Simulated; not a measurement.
Basis sets compared for cis-[Mn(NCS)2(H2O)4]+ (C₂H₈MnN₂O₄S₂⁺). Total charge 1; triplet. Geometry PBE-D4/def2-SVP. The program on 2 threads of AMD EPYC 7R13 on a shared host and a share (18 GiB) of an NVIDIA H100 80GB HBM3; times are rough, and most runs start from earlier orbitals.

```xyz
19

Mn   -0.1133    0.2106   -0.2348
N    -0.3937    0.1669    1.5878
C    -0.0412   -0.1799    2.7047
S     0.3494   -0.5971    4.1826
O     0.0239    0.4665   -2.3053
H     0.6118   -0.2393   -2.6500
H     0.4493    1.3092   -2.5698
N     1.0120   -1.2466   -0.3832
C     1.4114   -2.3077    0.0723
S     1.9834   -3.6866    0.6025
O    -1.3378    1.9028   -0.3415
H    -1.6402    2.1084    0.5689
H    -2.1571    1.7645   -0.8613
O     1.4971    1.4072   -0.0713
H     2.2730    0.8042   -0.0391
H     1.5246    1.9089    0.7713
O    -1.7709   -0.9001   -0.4976
H    -2.0844   -1.1335    0.4045
H    -1.5974   -1.7581   -0.9408
```

Single mean-field runs in def2-TZVP are fitted with def2-universal-jkfit. At PBE0-D4/def2-SVP, PBE0-D4/def2-TZVP the charge 1 triplet is spin-contaminated (final ⟨S²⟩ up to 2.13, 2.00 for a pure state). At PBE0-D4/def2-TZVP a quintet of charge 1 lies 1.25 eV below the triplet, each at its own geometry. That quintet is doubtful there (⟨S²⟩ 6.31, where a pure state has 6.00).

```csv
level,functions,energy (Eh),HOMO (eV),LUMO (eV),wall time
PBE-D4/def2-SVP,219,-2436.8498,-7.97,-7.55,3.8 s
PBE0-D4/def2-SVP,219,-2436.8900,-9.88,-6.55,3.2 s
```

Task: Estimate the rows for PBE-D4/def2-TZVP (with forces), PBE0-D4/def2-TZVP.

Result: 
```json
{"level": "PBE-D4/def2-TZVP (with forces)", "functions": "415", "energy (Eh)": "-2437.8599", "HOMO (eV)": "-8.14", "LUMO (eV)": "-7.73", "wall time": "7.5 s"}
{"level": "PBE0-D4/def2-TZVP", "functions": "415", "energy (Eh)": "-2437.8900", "HOMO (eV)": "-9.91", "LUMO (eV)": "-6.57", "wall time": "7 s"}
```
